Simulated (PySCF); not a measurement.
The same groups moved round the core (quinoline boryl). Gas-phase values, no solvent. One relaxed conformer stands for each flexible species; it need not be the lowest. Strings in code marks are SMILES.

The S1–T1 gap (TDA) from two functionals at the same geometries (B3LYP-D3(BJ)/def2-SVP), both in PySCF: PBE-D3(BJ)/def2-TZVP and B3LYP-D3(BJ)/def2-TZVP. B3LYP has the VWN-RPA correlation part, as in Gaussian. Excitations are Tamm–Dancoff values on a coarser integration grid. The basis has no diffuse functions, so Rydberg states are missing or too high.

```csv
species,B3LYP-D3(BJ)/def2-TZVP (eV)
`Bc1ccc2ccccc2n1`,0.52
`c1c2c(ncc1)cc(cc2)B`,1.02
`Bc1cccc2c1nccc2`,0.74
`Bc1cccc2ncccc12`,0.97
`c1(c2ccccc2ncc1)B`,0.81
`Bc1cnc2ccccc2c1`,0.75
```

What does PBE-D3(BJ)/def2-TZVP give for each?


- `Bc1ccc2ccccc2n1`: 0.39
- `c1c2c(ncc1)cc(cc2)B`: 0.30
- `Bc1cccc2c1nccc2`: 0.11
- `Bc1cccc2ncccc12`: 0.13
- `c1(c2ccccc2ncc1)B`: 0.36
- `Bc1cnc2ccccc2c1`: 0.11
Over these rows, drawn at random from the members with no instability flagged (it was tested for open shells, ions and some series alone), PBE minus B3LYP-D3(BJ): mean -0.57 eV, from -0.84 eV to -0.12 eV.
